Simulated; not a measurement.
The numbers below are computed, except where a source is named.
U I, configuration [Hg] 5f5 6p4 6d1 7s2 (not the ground configuration). Code: a radial shooting solver on a logarithmic mesh with Libxc functionals. Model: Dirac Kohn-Sham, LDA (Slater exchange, Perdew-Zunger correlation), spin-unpolarised, spherical densities, finite nucleus; open shells fill j = l - 1/2 first; Fermi nuclear charge, rms radius 5.8571 fm.

Spin-orbit splittings of the eigenvalues, e(l+1/2) - e(l-1/2), with zeta = 2 splitting/(2l+1) and mean radii in bohr:

shell  occ.  splitting (eV)  zeta (eV)  <r> j=l-1/2  <r> j=l+1/2
2p        6            3823       2549      0.04578      0.05600
3p        6           880.6      587.1       0.1383       0.1567
3d       10           178.9      71.56       0.1351       0.1405
4p        6           229.8      153.2       0.3184       0.3551
4d       10           42.30      16.92       0.3518       0.3628
4f       14           11.02      3.148       0.3521       0.3576
5p        6           54.53      36.36       0.6951       0.7756
5d       10           8.015      3.206       0.8723       0.9014
5f        5          0.7270     0.2077        1.608        1.696
6p        4           8.560      5.707        1.673        1.924
6d        1          0.4648     0.1859        3.208        3.421
7p        0          0.6224     0.4149        5.305        6.208

The calculation behind this took 0.22 s of wall time on one thread of Arm Neoverse V2. The host was shared with other jobs, which can slow a run.
